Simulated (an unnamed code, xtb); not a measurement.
One start relaxed at several levels (xtb for GFN2-xTB, else the unnamed code in def2-TZVP; the unnamed code runs restricted): [Al(Me)(OiPr)]+, ligands placed rigidly round Al1: bent 150.

```xyz
16

Al    -0.5928     1.0053    -1.4113
C     -0.5359     2.7345    -2.3422
H      0.4791     3.1436    -2.2694
H     -1.2469     3.4273    -1.8762
H     -0.8007     2.5866    -3.3961
O     -0.3827     0.1370    -0.0783
C     -0.0994    -0.7028     1.0734
C      1.3962    -0.6700     1.3181
C     -0.6218    -2.0953     0.7820
H     -0.6386    -0.2553     1.9127
H      1.9249    -1.1235     0.4811
H      1.6333    -1.2231     2.2235
H      1.7379     0.3563     1.4406
H     -1.6769    -2.0574     0.5170
H     -0.0657    -2.5436    -0.0393
H     -0.5099    -2.7194     1.6645
```
Charge +1, spin multiplicity 1.

Bonds are judged by distance (1.2 times the sum of covalent radii, 1.32 for bridging hydrogen, 1.5 where pieces are held stiffly; atoms across a flat four-ring of two O, N, S or halogen bridges, and doubly bridged s-block atoms, are not joined).

| level | first stationary point | lowering from it (kcal/mol) | final structure | point group | Al–C bonds (Å) | Al–O bonds (Å) | C–C bonds (Å) | lowest mode (cm⁻¹) | rough cost (core-s, shared machine) |
|---|---|---|---|---|---|---|---|---|---|
| GFN2-xTB | not proven a minimum (small imaginary modes left: 12i cm⁻¹) | 0.0 | same bonds, linear | C1 | 1.965 | 1.606 | 1.516 | 12i | - |
| B3LYP (VWN5)-D3(BJ) | very flat minimum (lowest mode 1 cm⁻¹; its symmetry is not resolved) | 0.0 | same bonds, linear | C1 | (withheld) | (withheld) | (withheld) | 1 | 2000 |

### Question
Estimate the withheld B3LYP (VWN5)-D3(BJ) entries.

### Answer

- B3LYP (VWN5)-D3(BJ), Al–C bonds (Å): 1.915
- B3LYP (VWN5)-D3(BJ), Al–O bonds (Å): 1.600
- B3LYP (VWN5)-D3(BJ), C–C bonds (Å): 1.514
